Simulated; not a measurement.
Program: an electronic-structure code. Geometries: PBE0-D4/def2-TZVP. ΔE: electronic, gas phase. CCSD(T)/CBS is the MP2 limit (def2-TZVPP, def2-QZVPP) plus CCSD(T) − MP2 in def2-TZVPP, frozen cores. This one scheme is used for every species. DFT in def2-TZVPP. B3LYP here is the variant with VWN-RPA as its local correlation; programs differ in this. One conformer a species, not always the lowest. Close contacts that the SMILES don't draw, and that count in the energies: Al···F 2.25 Å in `FC(F)(F)C[O][AlH2]`.

Reaction (substitution at a C–C bond): `FC(F)(F)C[O][AlH2]` + `O[SiH](Cl)Cl` → `FC(F)(F)O[SiH](Cl)Cl` + `C[O][AlH2]`

`FC(F)(F)C[O][AlH2]`:

Z-matrix (Å, degrees):
```
C
F 1 1.322
F 1 1.396 2 106.4
F 1 1.323 2 108.7 3 -113.1
C 1 1.518 2 114.1 3 118.4
Al 3 2.246 1 106.9 2 144.0
O 5 1.378 1 109.1 2 -159.9
H 5 1.100 1 106.7 2 -36.9
H 5 1.096 1 107.5 2 78.8
H 6 1.576 3 106.5 1 115.4
H 6 1.582 3 95.4 1 -116.0
```

`O[SiH](Cl)Cl`:

```xyz
6

O    -0.074   -0.957   -0.936
Si    0.042    0.372   -0.014
Cl    1.641    0.256    1.251
Cl   -1.628    0.624    1.132
H    -0.185   -1.812   -0.516
H     0.204    1.517   -0.917
```

`FC(F)(F)O[SiH](Cl)Cl`:

```xyz
9

F    -0.070    0.387    2.478
C    -0.425    0.521    1.210
F    -0.723    1.798    0.994
F    -1.544   -0.193    1.014
O     0.571    0.110    0.416
Si    0.488   -0.584   -1.083
Cl   -0.583    0.592   -2.335
Cl    2.409   -0.715   -1.687
H    -0.122   -1.916   -1.007
```

`C[O][AlH2]`:

Cartesian coordinates in Å:
```
C 0.065 -1.195 0.400
O -0.173 0.168 0.594
Al -0.109 1.525 -0.406
H 0.859 -1.537 1.071
H 0.366 -1.428 -0.630
H -0.838 -1.770 0.628
H 0.299 1.333 -1.925
H -0.469 2.905 0.267
```

```json
{"level": "PBE-D4", "ΔE (kJ/mol)": "33.7", "difference from CCSD(T)/CBS": "-5.1"}
{"level": "r2SCAN-D4", "ΔE (kJ/mol)": "33.9", "difference from CCSD(T)/CBS": "-4.9"}
{"level": "B3LYP-D4", "ΔE (kJ/mol)": "28.3", "difference from CCSD(T)/CBS": "-10.5"}
{"level": "ωB97X-V", "ΔE (kJ/mol)": "32.7", "difference from CCSD(T)/CBS": "-6.1"}
{"level": "ωB97M-V", "ΔE (kJ/mol)": "35.2", "difference from CCSD(T)/CBS": "-3.6"}
{"level": "r2SCAN", "ΔE (kJ/mol)": "34.3", "difference from CCSD(T)/CBS": "-4.5"}
{"level": "PBE0", "ΔE (kJ/mol)": "32.4", "difference from CCSD(T)/CBS": "-6.4"}
{"level": "B3LYP", "ΔE (kJ/mol)": "27.6", "difference from CCSD(T)/CBS": "-11.2"}
{"level": "HF/def2-TZVPP", "ΔE (kJ/mol)": "16.6", "difference from CCSD(T)/CBS": "-22.2"}
{"level": "MP2/def2-TZVPP", "ΔE (kJ/mol)": "35.2", "difference from CCSD(T)/CBS": "-3.6"}
{"level": "SCS-MP2/def2-TZVPP", "ΔE (kJ/mol)": "31.8", "difference from CCSD(T)/CBS": "-7.0"}
{"level": "HF/def2-QZVPP", "ΔE (kJ/mol)": "16.8", "difference from CCSD(T)/CBS": "-22.0"}
{"level": "SCS-MP2/def2-QZVPP", "ΔE (kJ/mol)": "35.1", "difference from CCSD(T)/CBS": "-3.7"}
{"level": "HF/CBS(def2)", "ΔE (kJ/mol)": "16.8", "difference from CCSD(T)/CBS": "-22.0"}
{"level": "MP2/CBS(def2)", "ΔE (kJ/mol)": "40.5", "difference from CCSD(T)/CBS": "1.7"}
{"level": "CCSD/CBS(def2)", "ΔE (kJ/mol)": "36.7", "difference from CCSD(T)/CBS": "-2.1"}
{"level": "CCSD(T)/CBS", "ΔE (kJ/mol)": "38.8", "difference from CCSD(T)/CBS": "0"}
```

Largest T1 diagnostic among the species: 0.012.

In def2-TZVPP, CCSD(T) changes the Hartree–Fock value by +16.9 kJ/mol (the triples alone add +2.1 kJ/mol) and MP2 changes it by +18.7 kJ/mol.

CCSD(T)/CBS has its own doubt, a few kJ/mol and more with outer-core shells, so smaller differences from it don't rank the levels.

Wall-clock times of runs on species here (6 to 11 atoms): PBE-D4/def2-TZVPP single point (4 runs), 0.85 to 4.3 s each on 2 to 4 threads, plus one NVIDIA H100 GPU for one of the runs; MP2/def2-QZVPP single point (3 runs), 3.6 to 34 s each on 2 to 4 threads, plus one NVIDIA H100 GPU for one of the runs; B3LYP-D4/def2-TZVPP single point (4 runs), 1.1 to 9 s each on 2 to 4 threads, plus one NVIDIA H100 GPU for one of the runs; B97M-V/def2-TZVPP single point (3 runs), 3.3 to 14 s each on 2 to 4 threads; PBE0-D4/def2-TZVP relaxation (4 runs), 7 to 63 s each on 2 to 4 threads, plus one NVIDIA H100 GPU for one of the runs; PBE0-D4/def2-TZVP vibrational analysis (2 runs), 27 s to 4.2 min each on 4 threads. They ran on various AMD EPYC and Arm Neoverse processors (where recorded). Some hosts and some GPUs were shared, so the times are rough. The program was a development build.
